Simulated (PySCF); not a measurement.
C4H10N, SMILES CC(C)(C)[NH], doublet, GFN2-xTB optimised geometry. Atoms within 1.6 Å of the plane z = 0.0 Å (x, y, z in Å): C1 (-1.39, 0.48, 0.00), C2 (0.14, 0.48, 0.00), C3 (0.64, -1.00, -0.01), C4 (0.69, 1.15, 1.27), N5 (0.74, 1.10, -1.11), H6 (-1.78, -0.02, 0.88), H7 (-1.76, 1.51, 0.00), H8 (-1.78, -0.02, -0.89), H9 (1.73, -1.02, -0.01), H10 (0.27, -1.50, 0.89), H11 (0.27, -1.51, -0.89), H12 (1.78, 1.19, 1.23), H13 (0.32, 2.17, 1.34).

Method: unrestricted PBE0/def2-TZVP (PySCF). Cells within 0.4 Å of a nucleus heavier than hydrogen are left out (blank, or x).

Map of the Laplacian of the electron density (e/bohr⁵), clipped to [-1.50, 1.50] on the plane z = 0.0 Å:

```
|666666666666666666666666666|
|666666666666666666666666666|
|666666666666666666666666666|
|666666666666666666666666666|
|666666666666666666666666666|
|666666666666666666666666666|
|666666666666666666666666666|
|666666666666666666666666666|
|666666601666666666666666666|
|666666622566666766666666666|
|666666641466676676666666666|
|66666666xx243xx676666666666|
|66666666xx343xx676666666666|
|666666665666642566666666666|
|666666666666664466666666666|
|666666666666663x55666666666|
|66666666666666xxx2006666666|
|666666666666669xx3236666666|
|666666666666666666666666666|
|666666666666666666666666666|
|666666666666666666666666666|
|666666666666666666666666666|
|666666666666666666666666666|
|666666666666666666666666666|
|666666666666666666666666666|
|666666666666666666666666666|
|666666666666666666666666666|
```
Scale: ten equal steps from -1.50 (start of '0') to 0.938 (end of '9'), in the order '0123456789'; x runs from -4.00 to 4.00, y from -4.00 (bottom) to 4.00 (top).
